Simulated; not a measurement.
The numbers below are computed, except where a source is named.
Neutral copernicium inside a hard spherical wall (all orbitals vanish at R), configuration held at [Rn] 5f14 6d10 7s2 and not refilled when levels cross. Level of theory: scalar-relativistic Kohn-Sham, r2SCAN, spin-polarised, spherical densities, finite nucleus; meta-GGA in the generalised Kohn-Sham scheme; Fermi nuclear charge, rms radius 6.07 fm (estimated from 0.836 A^(1/3) + 0.57 fm) (a radial shooting solver on a logarithmic mesh with Libxc functionals). Eigenvalues in eV for spin up, with the zero of energy where the potential of the charges vanishes at infinity; a dash marks a level that is unbound or too diffuse for the functional's potential to be trusted. A positive occupied level is held by the wall or, in an anion where self-interaction has pushed it up, behind a barrier. The pressure on the wall is -dE/dV.

R (bohr),E (hartree),kinetic (hartree),e(5f),e(6p),e(7s),e(6d),"e(7p, empty)","e(7d, empty)",pressure (GPa)
free,-46915.1857,62086.928,-73.625,-62.590,-9.613,-8.407,-,-,0
20,-46915.1857,62086.928,-73.625,-62.590,-9.613,-8.407,-,-,< 0.0001
12,-46915.1857,62086.928,-73.625,-62.590,-9.613,-8.407,-0.335,2.681,< 0.0001
10,-46915.1857,62086.929,-73.623,-62.588,-9.612,-8.406,-0.240,3.729,0.000571
7,-46915.1835,62086.955,-73.520,-62.488,-9.527,-8.315,0.491,7.714,0.171
6,-46915.1743,62087.046,-73.223,-62.201,-9.274,-8.059,1.445,11.028,1.23
5,-46915.1246,62087.442,-72.160,-61.194,-8.323,-7.159,3.889,17.463,9.68
4,-46914.8408,62089.239,-68.475,-57.818,-4.673,-4.063,11.167,32.366,89.3
3,-46912.9542,62098.821,-55.671,-46.769,11.236,7.339,38.126,75.972,1150
2.5,-46908.8322,62117.617,-39.324,-33.066,37.626,23.752,78.620,132.01,5230
1.5,-46828.1124,62431.767,84.223,103.08,361.01,203.83,490.54,614.60,285000

Run times: 11 timed runs behind this took 0.32 to 0.38 s of wall time each (median 0.34 s), on one thread (processor not recorded).
